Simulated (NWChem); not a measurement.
# C₃H₇Cu; SMILES of its parts C=C.[Cu][CH3]

```xyz
11

Cu    -0.0063     0.2177     0.0002
C      0.0115     2.1227     0.0000
H     -1.0172     2.5174    -0.0257
H      0.5184     2.5599    -0.8719
H      0.4765     2.5626     0.8934
C      0.6990    -1.6201    -0.0001
C     -0.6830    -1.6347    -0.0001
H      1.2615    -1.7761    -0.9191
H      1.2616    -1.7767     0.9188
H     -1.2411    -1.8047     0.9192
H     -1.2411    -1.8041    -0.9195
```
Atoms are numbered in this order, from 1.

Computed with NWChem. Pople sets run with spherical d functions. Medium grid unless said otherwise, to which SCAN and Minnesota functionals are sensitive. Geometry: optimised at B3LYP/6-31G* (spherical d). Hybrids' shares of exact exchange are those that their runs print; pure functionals count as 0. The functionals differ in more than this share.

| row | share of exact exchange | highest occupied level (eV) |
|---|---|---|
| PBE/6-31G* | 0.00 | -4.77 |
| N12/6-31G* | 0.00 | -4.52 |
| B3LYP/6-31G* | 0.20 | -5.73 |
| PW6B95/6-31G* | 0.28 | withheld |
| M06-2X/6-31G* | 0.54 | -7.08 |

Problem. Fit a straight line of the last column on the one before it, predict the withheld value, and compare with the run.

Solution. 
1. Means of the 4 shown rows: x = 0.185, y = -5.525. Slope Σ(x − x̄)(y − ȳ)/Σ(x − x̄)² = -0.8807/0.1947 = -4.523; intercept -4.688.
2. The shown rows scatter about the line by 0.119 (root mean square); the largest residual is +0.17, at N12/6-31G*.
3. At x = 0.28 (PW6B95/6-31G*; inside the shown range) the line gives -5.95.
4. The run gives -6.03, -0.08 from the line, 0.7 times the scatter.
